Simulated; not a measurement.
All-electron atom: Mg+ in [He] 2s1.5 2p6 3s1 4f0.5 (fractional occupations, a model configuration). Method: scalar-relativistic Kohn-Sham, PBEsol, spin-polarised, spherical densities, point nucleus; open shells are filled with parallel spins first; computed with a radial shooting solver on a logarithmic mesh with Libxc functionals.

Unscreened Slater integrals over Kohn-Sham orbitals (cm^-1). They are taken over the spin-up orbitals. Empty in this configuration: 3p.

integral     value
F0(4f,4f)    19120
F2(4f,4f)    10973
F4(4f,4f)   7432.4
F6(4f,4f)   5541.4
F0(4f,3s)    23528
G3(4f,3s)   401.96
F0(4f,2p)    23562
F2(4f,2p)   236.18
G2(4f,2p)   1.9723
G4(4f,2p)   1.2551
F0(4f,2s)    23562
G3(4f,2s)  0.96406
F0(4f,3p)    23486
F2(4f,3p)   3694.6
G2(4f,3p)   1014.6
G4(4f,3p)   657.38
F0(3s,3s)    79359
F0(3s,2p)   104810
G1(3s,2p)   7354.1
F0(3s,2s)   104460
G0(3s,2s)   5754.0
F0(3s,3p)    72578
G1(3s,3p)    47842
F0(2p,2p)   303610
F2(2p,2p)   138020
F0(2p,2s)   295300
G1(2p,2s)   177380
F0(2p,3p)    91147
F2(2p,3p)    13906
G0(2p,3p)   5931.6
G2(2p,3p)   5617.7
F0(2s,2s)   290500
F0(2s,3p)    90646
G1(2s,3p)   4752.3
F0(3p,3p)    67396
F2(3p,3p)    34799

Derived for the open shells (J is the average intra-shell exchange parameter used in DFT+U). 4f: F4/F2 = 0.677, F6/F2 = 0.505, J = (286 F2 + 195 F4 + 250 F6)/6435 = 928.2 cm^-1.

The run behind this took 0.14 s of wall time on one thread (processor not recorded).
